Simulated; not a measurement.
One start relaxed at several levels (unnamed code in def2-TZVP; correlated levels with the program's default frozen cores; the program runs unrestricted): B2H2, multiplicity 3.

```xyz
4

B     -0.7443     0.2410    -0.2614
B      0.7307     0.1952     0.2608
H     -1.7806    -0.2323    -0.6773
H      1.7942    -0.2040     0.6778
```
Charge 0, spin multiplicity 3.

CCSD(T) started from a stationary point reached with PBE0/def2-TZVP. Bonds are judged by distance (1.2 times the sum of covalent radii, 1.32 for bridging hydrogen, 1.5 where pieces are held stiffly; atoms across a flat four-ring of two O, N, S or halogen bridges, and doubly bridged s-block atoms, are not joined).

The multiplicity alone is fixed; the levels may sit in different spatial states.

```csv
level,first stationary point,lowering from it (kcal/mol),final structure,point group,B–B bonds (Å),B–H bonds (Å),lowest mode (cm⁻¹),"rough cost (core-s, shared machine)"
PBE,minimum,0.0,same bonds,D∞h,1.520,1.183,538,20
r2SCAN,minimum,0.0,same bonds,D∞h,1.513,1.177,531,30
B3LYP (VWN5),minimum,0.0,same bonds,D∞h,1.507,1.172,574,20
PBE0,minimum,0.0,same bonds,D∞h,1.510,1.177,572,20
CCSD(T),minimum,0.0,same bonds,D∞h,?,?,?,200 (from a pre-relaxed start)
```

Estimate the withheld CCSD(T) entries.


- CCSD(T), B–B bonds (Å): 1.514
- CCSD(T), B–H bonds (Å): 1.178
- CCSD(T), lowest mode (cm⁻¹): 560

No other multiplicity that converged ends lower.
PBE, r2SCAN, PBE0: At the end point <S²> = 2.01.
B3LYP (VWN5): At the end point <S²> = 2.00.
CCSD(T): At the end point <S²> of the reference = 2.01.
